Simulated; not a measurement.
The numbers below are computed, except where a source is named.
Species: Br XXV. Configuration: [Ne] 3s1 (the NIST ground configuration). Code: a radial shooting solver on a logarithmic mesh with Libxc functionals. Model: scalar-relativistic Kohn-Sham, r2SCAN, spin-unpolarised, spherical densities, finite nucleus; meta-GGA in the generalised Kohn-Sham scheme; Fermi nuclear charge, rms radius 4.1629 fm.

Normalised radial functions P(r) = r R(r), r in bohr:

```
   r/bohr * 1s, o 2p, + 4s (the largest magnitude, 4.34, reaches the edge; | marks zero, & curves that meet)
 0.004743                             o+         *
 0.005348                             o+          *
 0.006029                             o+           *
 0.006798                             o+            *
 0.007665                             o +             *
 0.008642                             |o+              *
 0.009744                             |o+               *
  0.01099                             |o+                 *
  0.01239                             |o+                  *
  0.01385                             |o+                   *
  0.01562                             | &                     *
  0.01761                             | &                      *
  0.01986                             | &                       *
  0.02239                             | +o                      *
  0.02525                             | +o                       *
  0.02846                             | + o                      *
  0.03209                             | +  o                     *
  0.03618                             | +   o                   *
   0.0408                             |+    o                  *
    0.046                             |+     o               *
  0.05186                             +        o            *
  0.05848                             +         o        *
  0.06541                            +|          o     *
  0.07375                           + |           o *
  0.08315                          +  |           *o
  0.09375                          +  |        *    o
   0.1057                         +   |      *       o
   0.1192                         +   |    *         o
   0.1344                         +   |  *           o
   0.1515                          +  | *            o
   0.1708                           + |*            o
   0.1926                            +|*           o
   0.2172                             *+         o
   0.2448                             * +      o
   0.2761                             *   +  o
   0.3088                             *    +o
   0.3482                             *   o +
   0.3925                             *  o +
   0.4426                             * o +
    0.499                             *&
   0.5626                           + &
   0.6344                        +    &
   0.7153                      +      &
   0.8064                     +       &
   0.9093                     +       &
    1.025                      +      &
    1.156                        +    &
    1.293                         +   &
    1.458                           + &
    1.644                            +&
    1.853                            +&
    2.089                             &
    2.356                             &
    2.656                             &
```

1s: eigenvalue -14483.3 eV, 0 radial nodes, <r> = 0.0427 bohr, 90 % of the charge inside 0.0764 bohr. 2p: eigenvalue -2620.0 eV, 0 radial nodes, <r> = 0.162 bohr, 90 % of the charge inside 0.263 bohr. 4s (empty): eigenvalue -557.41 eV, 3 radial nodes at r = 0.0540, 0.209, 0.526 bohr, <r> = 0.845 bohr, 90 % of the charge inside 1.20 bohr.

Timing: the calculation behind this took 0.04 s of wall time on one thread (processor not recorded).
